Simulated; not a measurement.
Reactions of C2H8FGeNO (`C[O][Ge]([CH3])([NH2])[F]`).

Gas-phase electronic energies from the program, PBE0-D4/def2-TZVP geometries. CCSD(T)/CBS is the MP2 limit (def2-TZVPP, def2-QZVPP) plus CCSD(T) − MP2 in def2-TZVPP, frozen cores. This one scheme is used for every species. DFT in def2-TZVPP. For Ga, Ge outer-core shells are correlated without core-valence functions, which leaves a few kJ/mol of doubt a bond. Scalar relativity is left out up to krypton. Each species was taken in one conformer, which may not be the lowest.

```
                                                                                               reaction  ωB97X-V (kcal/mol)  r2SCAN-D4 (kcal/mol)  CCSD(T)/CBS(def2) (kcal/mol)
                                           `C[O][Ge]([CH3])([NH2])[F]` → `[CH3][GeH]([NH2])[F]` + `C=O`                37.8                  38.3                          37.2
                                                   `C[O][Ge]([CH3])([NH2])[F]` → `C[O][Ge][F]` + CH₃NH₂                34.3                  34.5                          34.2
`C[O][Ge]([CH3])([NH2])[F]` + `CC[N](C)[GaH][CH3]` → `CC[N](C)[Ge]([CH3])([F])[O]C` + `[CH3][GaH][NH2]`                 0.6                   1.4                           1.1
                                                    `C[O][Ge]([CH3])([NH2])[F]` → `C[NH][GeH]([F])[O]C`                20.0                  21.2                          21.3
                     `C[O][Ge]([CH3])([NH2])[F]` + `COB(C)O` → `COB(C)OC` + `[CH3][Ge]([NH2])([OH])[F]`                 0.0                   0.0                          -0.3
                     `C[O][Ge]([CH3])([NH2])[F]` + `OB(S)Cl` → `CSB(O)Cl` + `[CH3][Ge]([NH2])([OH])[F]`               -10.4                 -11.3                         -11.9
                  `C[O][Ge]([CH3])([NH2])[F]` + ethylmethylamine → `CC[N](C)[Ge]([CH3])([F])[O]C` + NH₃                 1.5                   1.5                           0.5
                                `C[O][Ge]([CH3])([NH2])[F]` + HCl → `[CH3][Ge]([NH2])([F])[Cl]` + CH₃OH                -8.5                  -9.4                          -8.0
                                 `C[O][Ge]([CH3])([NH2])[F]` + H–F → `[CH3][Ge]([NH2])([F])[F]` + CH₃OH                -8.5                  -8.7                          -6.4
                           `C[O][Ge]([CH3])([NH2])[F]` + propene → `C=C[CH2][Ge]([CH3])([F])[O]C` + NH₃                 7.1                   6.5                           5.8
```

Largest T1 diagnostic: 0.015, for `C=O`.

Wall times of runs on species here (2 to 23 atoms): PBE0-D4/def2-TZVPP single point (23 runs), 0.15 to 13 s each on 2 to 6 threads, plus one NVIDIA H100 GPU for 6 of the runs; wB97X-V/def2-TZVPP single point (23 runs), 0.4 to 21 s each on 2 to 6 threads, plus one NVIDIA H100 GPU for 6 of the runs; PBE0-D4/def2-TZVP relaxation (23 runs), 0.65 to 82 s each on 2 to 6 threads, plus one NVIDIA H100 GPU for 6 of the runs; PBE0-D4/def2-TZVP vibrational analysis (15 runs), 1.2 s to 5 min each on 2 to 4 threads. They ran on various AMD EPYC and Arm Neoverse processors (where recorded). Some hosts and some GPUs were shared with other jobs. The program was a development build.
